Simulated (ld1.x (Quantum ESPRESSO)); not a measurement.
**Cutoff test, Pu (Z = 94), TM**

plutonium, norm-conserving Troullier–Martins (Kleinman–Bylander form), made with ld1.x (Quantum ESPRESSO) 7.5 (PBEsol, non-relativistic). Core [Xe] 4f14, reference 5d10 5f6 6s2 6p6 6d0 7s1.5 7p0 (charge +0.5). Waves: 6s (bound): rc 1.75 bohr; 6p (bound): rc 3.10 bohr; 5d (bound): rc 0.85 bohr; 5f (bound): rc 1.74 bohr. Local part: all-electron potential smoothed inside 0.70 bohr (lloc = -2). Core correction: none.

Occupied shells without a wave of their own: 7s. They enter only through the test configuration that unscreens the potential.

The pseudo-atom Hamiltonian at the reference potential is diagonalised in spherical Bessel functions j_l(qr) that vanish at 20 bohr, with q² up to the cutoff. All-electron valence levels (Ry): 6s -2.7753, 7s -0.3916, 6p -1.7427, 7p -0.2329, 5d -8.3359, 6d -0.3811, 5f -0.8057.

Problem. How do the lowest levels (Ry) of each channel move with the cutoff, and are there ghosts?

Solution.

| cutoff (Ry) | s #1 | s #2 | s #3 | s #4 | p #1 | p #2 | p #3 | d #1 | d #2 | d #3 | f #1 | Σ f·Δε (mRy) |
| --- | --- | --- | --- | --- | --- | --- | --- | --- | --- | --- | --- | --- |
| 8 | -7.0021 | -2.2449 | -0.3155 | -0.0652 | -1.7376 | -0.2362 | -0.0400 | -1.2963 | -0.1008 | 0.0154 | 0.0014 | 76443.4 |
| 25 | -33.7319 | -2.7543 | -0.3981 | -0.0869 | -4.7919 | -1.7427 | -0.2326 | -5.2408 | -0.2043 | -0.0258 | -0.0011 | 35830.9 |
| 50 | -49.6377 | -2.7751 | -0.4007 | -0.0880 | -18.3794 | -1.7427 | -0.2370 | -8.0248 | -0.3492 | -0.0517 | -0.4330 | 5361.7 |
| 100 | -52.8751 | -5.3562 | -2.7753 | -0.3885 | -26.6756 | -1.7427 | -0.2395 | -8.3247 | -0.3909 | -0.0568 | -0.8048 | 120.5 |
| 180 | -52.9883 | -7.4045 | -2.7753 | -0.3908 | -27.4903 | -1.7427 | -0.2408 | -8.3353 | -0.3912 | -0.0569 | -0.8057 | 6.2 |
| 400 | -52.9950 | -7.4283 | -2.7753 | -0.3909 | -27.4958 | -1.7427 | -0.2408 | -8.3359 | -0.3914 | -0.0569 | -0.8057 | 0.0 |

Result: ghost states, extra bound levels that the all-electron valence spectrum of the same l lacks: s at -721.0 eV, p at -374.1 eV, s at -101.1 eV (a true bound ghost makes a file unfit for plane-wave use); 10 mRy is reached at 180 Ry and 1 mRy at 300 Ry.

3 of 7 tests not solved or not reliable (1 of them converged, to errors over 20 eV).

Timing: the calculation behind this took 12 s (wall time) on one thread (processor not recorded).
